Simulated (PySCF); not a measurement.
ClFH3NOSi. Atoms are numbered in the order given.

```xyz
8

N      0.3768     1.1413     1.4234
Si     0.1717    -0.0900     0.2690
O      1.6075    -0.6814    -0.2535
F     -0.7178    -1.2174     1.0040
Cl    -0.8350     0.4254    -1.4375
H      0.8860     1.9848     1.1853
H     -0.3768     1.3358     2.0735
H      2.2447    -0.8742     0.4420
```
Charge 0, spin multiplicity 1.

Geometry: PBE0-D3(BJ)/def2-SVP. The structure was generated by enumeration; whether it is a known compound was not checked. One conformer was computed; it need not be the lowest.

These are PBE/def2-TZVP in PySCF values and carry that method's errors.

Atomic charges (e):

```tsv
atom	meta-Löwdin	Löwdin	IAO	Mulliken
N1	-0.74	-0.23	-0.87	-0.56
Si2	1.36	-0.52	1.52	0.69
O3	-0.72	-0.07	-0.77	-0.45
F4	-0.48	0.03	-0.52	-0.27
Cl5	-0.29	0.26	-0.31	-0.22
H6	0.25	0.17	0.28	0.24
H7	0.25	0.17	0.29	0.24
H8	0.36	0.19	0.38	0.32
```

Computed Mayer and Wiberg (Löwdin basis) orders of the bonds:
| bond | Mayer | Wiberg |
|---|---|---|
| N1–Si2 | 1.22 | 1.56 |
| Si2–O3 | 1.28 | 1.72 |
| Si2–F4 | 1.15 | 1.71 |
| Si2–Cl5 | 1.19 | 1.83 |
| N1–H6 | 0.91 | 0.95 |
| N1–H7 | 0.91 | 0.94 |
| O3–H8 | 0.87 | 1.01 |
